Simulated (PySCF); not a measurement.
Cost against size for one kind of job: PySCF 2.14.0, density-fitted response routines, GIAO PBE0/pcSseg-1 NMR shielding, non-relativistic, gas phase; work: shieldings, charges and field gradients. Hardware: one thread, Arm Neoverse N1, no GPU, on a shared host. The host was shared with other jobs, so the times are rough.

```json
{"species (SMILES)": "FC[SiH3]", "atoms": "8", "electrons": "34", "basis functions": "83", "SCF cycles": "12", "wall time": "6.6 s"}
{"species (SMILES)": "C[O+](C)C", "atoms": "13", "electrons": "34", "basis functions": "113", "SCF cycles": "11", "wall time": "12 s"}
{"species (SMILES)": "C[SiH2]O[SiH2]CF", "atoms": "15", "electrons": "66", "basis functions": "161", "SCF cycles": "13", "wall time": "32 s"}
{"species (SMILES)": "C#C[Si@@H](F)[Si@@H](N)C#N", "atoms": "13", "electrons": "74", "basis functions": "175", "SCF cycles": "15", "wall time": "39 s"}
{"species (SMILES)": "C/C=C(\\Br)C[SiH3]", "atoms": "15", "electrons": "82", "basis functions": "178", "SCF cycles": "12", "wall time": "?"}
{"species (SMILES)": "C=C[Si](C)(C)[O][GaH2]", "atoms": "18", "electrons": "88", "basis functions": "205", "SCF cycles": "12", "wall time": "?"}
{"species (SMILES)": "C=C(Cl)CC[SiH2][SiH2]O", "atoms": "19", "electrons": "88", "basis functions": "212", "SCF cycles": "14", "wall time": "69 s"}
{"species (SMILES)": "C=CC(=C)[Si@H](O)[SiH2]NC", "atoms": "22", "electrons": "86", "basis functions": "232", "SCF cycles": "14", "wall time": "?"}
{"species (SMILES)": "C=CC[C@@H](CC)[SiH2]Br", "atoms": "21", "electrons": "98", "basis functions": "232", "SCF cycles": "12", "wall time": "97 s"}
```

Question: Estimate the withheld figures.

Answer: `C/C=C(\Br)C[SiH3]`: 48 s; `C=C[Si](C)(C)[O][GaH2]`: 68 s; `C=CC(=C)[Si@H](O)[SiH2]NC`: 88 s.

Question: With all rows, how does the wall time grow with the number of basis functions N?

Answer: A straight line through log(time) against log(N) has slope 2.6 between N = 83 and 232, and the rows scatter about it by a factor of about 1.1 (standard error of the fit). This is a fit to these rows, whose iteration counts differ, not the method's formal scaling.
